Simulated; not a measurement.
Starting geometry of a relaxation: InBr3 (intended: SMILES [Br][In]([Br])[Br]), bond In1-Br3 stretched by 0.9 A.

```xyz
4

In     0.0022    -0.2008     0.1015
Br    -1.9711    -1.7109    -0.0891
Br    -0.0278     2.8283    -1.4232
Br     1.9967    -0.9166     1.4109
```
Charge 0, spin multiplicity 1.

Question: Does this structure survive relaxation with PBE0-D3(BJ)/def2-TZVP with def2 ECPs, restricted, and what comes out?

Answer: After 7 energy evaluations the energy has fallen by 1.94 eV and the intended bonds are there. Against the start: Newly counted as bonds: In1–Br3 (3.39 → 2.44 Å). The end point (D3h): not tested (no Hessian).

Final geometry:
Bonds (Å): In1–Br2 2.437, In1–Br3 2.437, In1–Br4 2.437; angles (°): Br2–In1–Br3 120.0, Br2–In1–Br4 120.0, Br3–In1–Br4 120.0.

Bonds are judged by distance (1.2 times the sum of covalent radii, 1.32 for bridging hydrogen, 1.5 where pieces are held stiffly; atoms across a flat four-ring of two O, N, S or halogen bridges, and doubly bridged s-block atoms, are not joined).
